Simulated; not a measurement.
One composition, many first guesses: C2H5AlO, drawn as C=[CH][AlH][OH]. Multiplicity 1 throughout.

Start A:

```xyz
9

C     -1.4308    -1.1117     0.2621
C     -0.8713     0.0858     0.4335
Al     1.0212     0.4144    -0.0210
O      1.4554     1.6783    -1.2778
H     -0.8591    -1.9451    -0.1344
H     -2.4736    -1.2650     0.5201
H     -1.4595     0.9066     0.8308
H      2.1734    -0.4150     0.7097
H      2.4442     1.6517    -1.3231
```
Charge 0, spin multiplicity 1.

Method: PBE/def2-TZVP, restricted.

```tsv
	start	first stationary point	final structure	point group; torsions C1-C2-Al3-O4, C2-Al3-O4-H9 (°)	ΔE (kcal/mol)
A	torsions set: C1-C2-Al3-O4 = 120 deg, C2-Al3-O4-H9 = 180 deg	minimum	same bonds	Cs; -180, 180	0.0
B	flat 2D drawing with 0.05 A of noise	minimum	same bonds	Cs; 0, 180	0.6
C	torsions set: C1-C2-Al3-O4 = 180 deg, C2-Al3-O4-H9 = 60 deg	minimum	same bonds	Cs; -180, 0	0.4
D	torsions set: C1-C2-Al3-O4 = -120 deg, C2-Al3-O4-H9 = 0 deg	minimum	same bonds	Cs; 180, 0	0.4
E	torsions set: C1-C2-Al3-O4 = 60 deg, C2-Al3-O4-H9 = -60 deg	minimum	same bonds	Cs; 0, 0	1.2
```

ΔE is the electronic energy of the final structure above the lowest one found. Bonds are judged by distance (1.2 times the sum of covalent radii, 1.32 for bridging hydrogen, 1.5 where pieces are held stiffly; atoms across a flat four-ring of two O, N, S or halogen bridges, and doubly bridged s-block atoms, are not joined). An optimiser finds the nearest stationary point, so a lower structure may exist.
The multiplicity was held at 1; other spin states were not compared, and one may lie lower.
